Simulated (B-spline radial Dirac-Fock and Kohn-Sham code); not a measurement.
## Cf⁵⁺: scattering cross sections and density moments

System: californium as Cf⁵⁺, configuration [Rn] 5f7.

The run's input, task.json:

```json
{"items": [{
  "Z": 98,
  "q": 5,
  "cfg": [[1, 0, 2], [2, 0, 2], [2, 1, 6], [3, 0, 2], [3, 1, 6], [3, 2, 10], [4, 0, 2], [4, 1, 6], [4, 2, 10], [4, 3, 14], [5, 0, 2], [5, 1, 6], [5, 2, 10], [5, 3, 7], [6, 0, 2], [6, 1, 6]],
  "A": 251,
  "rrms": 5.8435,
  "do": ["scatter"],
  "s": [0.0, 0.05, 0.1, 0.15, 0.2, 0.25, 0.3, 0.35, 0.4, 0.45, 0.5, 0.6, 0.7, 0.8, 0.9, 1.0, 1.1, 1.2, 1.4, 1.6, 1.8, 2.0, 2.5, 3.0, 3.5, 4.0, 5.0, 6.0],
  "pz": [0, 0.1, 0.2, 0.3, 0.4, 0.5, 0.6, 0.8, 1.0, 1.2, 1.4, 1.6, 1.8, 2.0, 2.5, 3.0, 4.0, 5.0, 7.0, 10.0, 15.0, 20.0, 30.0, 40.0, 60.0, 100.0],
  "hv_scatter": [1000, 5000, 10000, 17479.3, 20000, 30000, 50000, 1000000]
}]}
```

Command: `python xray_run.py task.json out`

These are calculated numbers from a radial atomic solver; the model is Dirac-Fock orbitals of the configuration average with a finite nucleus.

```
Sum of ⟨r⟩                          : 44.57 bohr
Sum of ⟨r²⟩                         : 42.14 bohr²
Sum of ⟨1/r⟩                        : 882.48 per bohr
Langevin diamagnetic susceptibility : -33.4 × 10⁻⁶ cm³/mol
Lamb shielding (α²/3)Σ⟨1/r⟩         : 15660 ppm
```

Coherent scattering is the Thomson cross section weighted by f₀², without anomalous dispersion; incoherent scattering is Klein-Nishina weighted by S. The Lamb formula is the non-relativistic shielding expression. Electron correlation is left out.

```
hν (keV)  coherent (b)  incoherent (b)  incoherent per electron (b)
       1          5632          0.6538                      0.00703
       5          3966           7.789                       0.0838
      10          2476           15.08                        0.162
 17.4793          1441           22.59                        0.243
      20          1235           24.42                        0.263
      30         732.5           29.51                        0.317
      50         356.6           34.77                        0.374
    1000         1.789           19.37                        0.208
```

Incoherent scattering overtakes coherent scattering between 50 and 1000 keV.
